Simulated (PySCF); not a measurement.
The multiplicity was assumed; other spin states weren't computed. def2 core potentials replace the inner electrons of In. The geometry has D3d symmetry (within 0.05 Å) and had no frequency check at the DFT level, so a distortion to lower symmetry isn't ruled out.

Delta-SCF ions had no search for a lower state. Excitations are Tamm–Dancoff values on a coarser integration grid. The basis has no diffuse functions, so Rydberg states are missing or too high.

Cartesian coordinates (Å):
```xyz
12

In     2.1069    -0.0039     1.1603
P      1.3896     2.4063     1.4132
In    -1.0566     1.8252     1.1571
P     -2.7863    -0.0016     1.3977
In    -1.0589    -1.8293     1.1489
P      1.3867    -2.4144     1.4021
P      2.7864     0.0015    -1.3976
In     1.0587     1.8291    -1.1490
P     -1.3868     2.4145    -1.4021
In    -2.1065     0.0039    -1.1604
P     -1.3897    -2.4065    -1.4130
In     1.0565    -1.8250    -1.1574
```
Charge 0, multiplicity 1.

Question: What is the computed S1 excitation (TDA), vertical ionisation energy (Delta-SCF), HOMO–LUMO gap, total energy, HOMO, LUMO, vertical electron affinity (Delta-SCF) and dipole moment (CAM-B3LYP-D3(BJ)/def2-SVP // PBE0-D3(BJ)/def2-SVP (PySCF))?

Answer: 
```yaml
S1 excitation (TDA): 0.97 eV
vertical ionisation energy (Delta-SCF): 7.30 eV
HOMO–LUMO gap: 3.41 eV
total_energy: -3188.4424 Ha
HOMO: -6.84 eV
LUMO: -3.43 eV
vertical electron affinity (Delta-SCF): 2.96 eV
dipole_moment: 0.00 D
```
